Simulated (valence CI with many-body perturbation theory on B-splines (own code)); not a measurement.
E1 line list for Mc CIII

Method: relativistic CI+MBPT: three valence electrons over a frozen Dirac-Fock core [Ne], a basis of 11 s, 11 p, 9 d, 7 f, 5 g, 2 h, 1 i functions for each j, with the one-electron correlation potential Σ1 (screened to all orders), the two-electron term Σ2, the three-electron term Σ3, Breit, model QED; selected single and double excitations, second order for the rest (own B-spline code, finite nucleus).

The last digits are not significant, and no measured levels were compared; by estimate large intervals hold to a few tenths of a per cent, small ones and those within an open d or f shell to about a per cent. The start configuration was taken from a lighter ion of the sequence.

Lines 201 to 239 of 239 in falling wavelength, among levels below 9099.3 eV, chosen from the strongest by gf and those to the six lowest levels. Wavelengths and rates use the calculated energies. Electric multipoles are in the length gauge, E1 and E2 with the static RPA response of the core. Weak lines are less certain than strong ones. Lines between different terms over intervals too small for the method are left out, as are lines whose strength nearly cancels. The highest levels of a list are the least certain.

Levels are named by their leading jj configuration (3d3/2^4 stands for four electrons in 3d with j = 3/2), which in mixed levels can hold well under half, so a name can repeat and another be missing. Letters in brackets count levels of one name in rising energy.

| λ vac (nm) | Upper | Lower | A (s⁻¹) | S (a.u.) |
| --- | --- | --- | --- | --- |
| 0.2719 | (3s 3p3/2 3d5/2) J=5/2 [a] | (3s 3p1/2 3p3/2) J=3/2 [a] | 7.07e+09 | 4.21e-07 |
| 0.2718 | (3s 3p3/2 3d5/2) J=1/2 | (3s 3p1/2 3p3/2) J=3/2 [b] | 7.28e+11 | 1.44e-05 |
| 0.2715 | (3p1/2^2 3d3/2) J=3/2 | (3s^2 3p1/2) J=1/2 | 1.25e+11 | 4.93e-06 |
| 0.2709 | (3s 3p3/2 3d5/2) J=7/2 [b] | (3s 3p1/2 3p3/2) J=5/2 | 8.98e+11 | 7.05e-05 |
| 0.2708 | (3p1/2 3d3/2^2) J=5/2 | (3s 3p1/2 3p3/2) J=5/2 | 2.53e+10 | 1.49e-06 |
| 0.2706 | (3p1/2 3p3/2 3d3/2) J=3/2 [b] | (3s^2 3p3/2) J=3/2 | 4.82e+10 | 1.89e-06 |
| 0.2705 | (3s 3p3/2 3d5/2) J=3/2 [a] | (3s 3p1/2 3p3/2) J=3/2 [a] | 4.01e+11 | 1.57e-05 |
| 0.2705 | (3s 3p3/2 3d5/2) J=5/2 [b] | (3s 3p1/2 3p3/2) J=3/2 [b] | 6.10e+11 | 3.57e-05 |
| 0.2704 | (3p1/2 3p3/2 3d3/2) J=5/2 [b] | (3s^2 3p3/2) J=3/2 | 2.27e+11 | 1.33e-05 |
| 0.2699 | (3p1/2 3p3/2 3d3/2) J=1/2 [b] | (3s^2 3p3/2) J=3/2 | 7.78e+10 | 1.51e-06 |
| 0.2690 | (3s 3p3/2 3d5/2) J=3/2 [b] | (3s 3p1/2 3p3/2) J=5/2 | 5.51e+11 | 2.12e-05 |
| 0.2688 | (3s 3p3/2 3d5/2) J=5/2 [b] | (3s 3p1/2 3p3/2) J=5/2 | 2.24e+11 | 1.29e-05 |
| 0.2688 | (3p1/2 3d3/2^2) J=5/2 | (3s 3p1/2 3p3/2) J=3/2 [a] | 1.86e+10 | 1.07e-06 |
| 0.2680 | (3s 3d3/2^2) J=3/2 | (3s^2 3p3/2) J=3/2 | 5.68e+10 | 2.16e-06 |
| 0.2674 | (3p1/2 3d3/2^2) J=1/2 | (3s 3p1/2 3p3/2) J=3/2 [b] | 3.10e+10 | 5.84e-07 |
| 0.2672 | (3p1/2 3d3/2^2) J=3/2 | (3s 3p1/2 3p3/2) J=3/2 [b] | 1.25e+11 | 4.71e-06 |
| 0.2671 | (3s 3p3/2 3d5/2) J=3/2 [b] | (3s 3p1/2 3p3/2) J=3/2 [a] | 1.51e+10 | 5.70e-07 |
| 0.2669 | (3s 3p3/2 3d5/2) J=5/2 [b] | (3s 3p1/2 3p3/2) J=3/2 [a] | 1.56e+11 | 8.80e-06 |
| 0.2664 | (3s 3d3/2^2) J=5/2 | (3s^2 3p3/2) J=3/2 | 5.93e+10 | 3.32e-06 |
| 0.2637 | (3p1/2 3d3/2^2) J=3/2 | (3s 3p1/2 3p3/2) J=3/2 [a] | 3.20e+09 | 1.16e-07 |
| 0.2378 | (3p1/2 3p3/2 3d5/2) J=1/2 | (3s^2 3p3/2) J=3/2 | 7.91e+09 | 1.05e-07 |
| 0.2376 | (3p1/2 3d3/2 3d5/2) J=7/2 | (3s 3p1/2 3p3/2) J=5/2 | 1.68e+10 | 8.88e-07 |
| 0.2368 | (3p1/2 3d3/2 3d5/2) J=3/2 | (3s 3p1/2 3p3/2) J=5/2 | 6.53e+09 | 1.71e-07 |
| 0.2358 | (3p1/2 3d3/2 3d5/2) J=5/2 | (3s 3p1/2 3p3/2) J=3/2 [a] | 1.19e+10 | 4.62e-07 |
| 0.2353 | (3p1/2 3d3/2 3d5/2) J=3/2 | (3s 3p1/2 3p3/2) J=3/2 [a] | 5.72e+09 | 1.47e-07 |
| 0.2351 | (3s 3d3/2 3d5/2) J=5/2 [b] | (3s^2 3p3/2) J=3/2 | 1.42e+10 | 5.47e-07 |
| 0.2350 | (3p1/2 3d3/2 3d5/2) J=1/2 | (3s 3p1/2 3p3/2) J=3/2 [a] | 3.10e+10 | 3.98e-07 |
| 0.2344 | (3s 3d3/2 3d5/2) J=3/2 [b] | (3s^2 3p3/2) J=3/2 | 1.25e+10 | 3.19e-07 |
| 0.2338 | (3s 3d3/2 3d5/2) J=1/2 | (3s^2 3p3/2) J=3/2 | 4.98e+10 | 6.28e-07 |
| 0.1678 | (3p1/2 3p3/2^2) J=3/2 | (3s 3p1/2^2) J=1/2 | 7.94e+09 | 7.42e-08 |
| 0.1673 | (3s 3p3/2 3d3/2) J=1/2 [a] | (3s 3p1/2^2) J=1/2 | 1.65e+10 | 7.60e-08 |
| 0.1672 | (3s 3p3/2 3d3/2) J=3/2 [a] | (3s 3p1/2^2) J=1/2 | 9.61e+09 | 8.86e-08 |
| 0.1671 | (3s 3p3/2 3d3/2) J=1/2 [b] | (3s 3p1/2^2) J=1/2 | 5.10e+10 | 2.35e-07 |
| 0.1670 | (3s 3p3/2^2) J=1/2 | (3s^2 3p1/2) J=1/2 | 7.12e+10 | 3.27e-07 |
| 0.1667 | (3s 3p3/2^2) J=3/2 | (3s^2 3p1/2) J=1/2 | 2.22e+10 | 2.03e-07 |
| 0.1418 | (3p1/2 3d3/2 3d5/2) J=3/2 | (3s 3p1/2^2) J=1/2 | 1.10e+10 | 6.22e-08 |
| 0.1415 | (3p1/2 3p3/2 3d5/2) J=3/2 [b] | (3s^2 3p1/2) J=1/2 | 1.78e+10 | 9.96e-08 |
| 0.1405 | (3s 3d3/2 3d5/2) J=3/2 [b] | (3s^2 3p1/2) J=1/2 | 8.30e+10 | 4.54e-07 |
| 0.1403 | (3s 3d3/2 3d5/2) J=1/2 | (3s^2 3p1/2) J=1/2 | 9.03e+10 | 2.46e-07 |

The calculation behind this took 91 s on one thread of Arm Neoverse V2. The host was shared with other jobs.
